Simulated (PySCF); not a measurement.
Z-matrix (Å, degrees):
```
Si
C 1 1.8927
O 2 1.2134 1 115.01
H 2 1.1066 3 121.21 1 179.95
Si 1 2.3485 2 108.08 4 -179.93
H 5 1.4859 1 110.61 2 60.82
H 5 1.4860 6 110.11 1 122.58
H 5 1.4865 6 109.15 7 119.78
```
Charge 0, spin multiplicity 3.

**Question.** Predict the dipole moment, highest occupied spin orbital and total energy from PBE0-D3(BJ)/def2-TZVP (PySCF).

**Answer.** 
| Property | Result |
|---|---|
| dipole moment | 1.70 D |
| highest occupied spin orbital | -6.14 eV |
| total energy | -694.3114 Ha |
